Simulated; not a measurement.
# Reading a saddle point

A first-order saddle point of AlH4Cl2OF, closed shell, PBE0-D4/def2-TZVP, with one imaginary mode of 1000i cm⁻¹:

```json
{"atom": "Al1", "x (Å)": "-0.7989", "y (Å)": "0.3919", "z (Å)": "-0.4007"}
{"atom": "H2", "x (Å)": "-0.9377", "y (Å)": "-0.8492", "z (Å)": "0.8062"}
{"atom": "Cl3", "x (Å)": "-1.3975", "y (Å)": "-0.4548", "z (Å)": "-2.2170"}
{"atom": "Cl4", "x (Å)": "-1.8023", "y (Å)": "2.0266", "z (Å)": "0.4097"}
{"atom": "H5", "x (Å)": "1.3125", "y (Å)": "-0.1917", "z (Å)": "0.4866"}
{"atom": "O6", "x (Å)": "1.0000", "y (Å)": "0.5514", "z (Å)": "-0.3561"}
{"atom": "H7", "x (Å)": "-0.0556", "y (Å)": "-0.9527", "z (Å)": "1.0893"}
{"atom": "F8", "x (Å)": "1.1764", "y (Å)": "-0.9776", "z (Å)": "1.3506"}
{"atom": "H9", "x (Å)": "1.5032", "y (Å)": "0.4562", "z (Å)": "-1.1686"}
```

Basis: def2-TZVPP and def2-QZVPP; cores frozen in the correlated methods. Extrapolation: Hartree–Fock as exp(−7.88 √X), correlation as X^−2.97.

Problem. Which contacts change along the imaginary mode, and what lies on either side? (Judge from chemistry; the calculation decides.)

Solution. Computed: The step is AlHCl₂ ([Cl][AlH][Cl]) + H₂O + HF → AlHCl₂O ([OH][Al]([Cl])[Cl]) + HF + H₂, with the molecules in contact on both sides. Shortening one way: Al1–O6, H2–H7, H5–F8; lengthening the same way: Al1–H2, H5–O6, H7–F8.
```tsv
pair	one side (Å)	saddle (Å)	other side (Å)
Al1–O6	1.92	1.81	1.71
H2–H7	1.46	0.93	0.76
H5–F8	1.71	1.18	0.95
Al1–H2	1.61	1.74	2.12
H5–O6	0.98	1.17	1.63
H7–F8	0.96	1.26	2.21
```

Problem. Which side is lower, and how far does the saddle lie above each? (An estimate is asked for; the value comes from the calculation.)

Solution. By the calculation: The side with Al1–O6, H2–H7, H5–F8 short is lower by 2.66 kcal/mol; the saddle lies 14.83 kcal/mol above it and 12.17 kcal/mol above the other (CCSD(T) at an estimated basis limit (MP2 extrapolated from triple and quadruple zeta, plus CCSD(T) − MP2 in triple zeta); electronic energies).

The T1 diagnostic stays at or below 0.011.

Labels in which every atom is bracketed show which atoms are joined, not bond orders.

For scale, one of the runs: CCSD(T)/def2-TZVPP, 244 basis functions, launched by `dft run in.yaml --threads 8 --pin off --events-out ev --progress --plain --max-ram 19148MiB`. The run took 44 s on 8 CPU threads of an Intel Xeon Platinum 8488C (shared host), with 4.7 GiB of host memory at its peak.
